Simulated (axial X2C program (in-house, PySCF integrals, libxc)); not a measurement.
## Testing model relations on RgF

A bond curve at the PBE0 level, non-relativistic, was computed with an axial X2C code built on PySCF integrals (basis Rg dyall-v2z [11s10p8d6f], F dyall-v2z [5s4p1d] (cores contracted in-house)) for the state M_S = 0, Λ = 0 (closed shell). Its fit gives Re = 2.2613 Å, ωe = 418.1 cm⁻¹, ωexe = 2.13 cm⁻¹ and αe = 1.262e-03 cm⁻¹; the masses are 282.0000 and 18.9984 u. The Hamiltonian is X2C with the speed of light multiplied by 100, the non-relativistic limit, so these are model numbers and not those of the real molecule.

Q: Find the reduced mass, Be and the force constant.

A: From the PBE0 values: μ = 17.7993 u. Be = 16.8576/(μ Re²) = 0.1852 cm⁻¹. k = 5.8918×10⁻⁷ μ ωe² = 1.83 mdyn/Å.

Q: Where do the fundamental and the first overtone lie?

A: ν(1←0) = ωe − 2ωexe = 413.8 cm⁻¹; ν(2←0) = 2ωe − 6ωexe = 823.4 cm⁻¹.

Q: Estimate the centrifugal constant by the Kratzer relation.

A: D = 4Be³/ωe² = 1.45e-07 cm⁻¹.

Q: The dipole moment p changes by 4.67 D/Å at Re. What harmonic infrared intensity follows?

A: I = 42.256 × (dp/dR)²/μ = 52 km/mol.

Q: Give B0, the J = 1←0 line in GHz and the most populated J at 300 K (kT = 208.5 cm⁻¹).

A: B0 = Be − αe/2 = 0.1846 cm⁻¹; 2B0 = 11.07 GHz; J(max) ≈ √(kT/2B0) − 1/2 = 23.3, so J = 23.

The state is one determinant whose occupation by symmetry is held fixed; it was picked as the lowest of a PBE0 search that is not exhaustive.

Cost: a run of the calculation behind this (2 atoms in its input) needed 3 s of wall time on one thread of Intel Xeon at 2.3 GHz. The host was shared, so the time is rough.
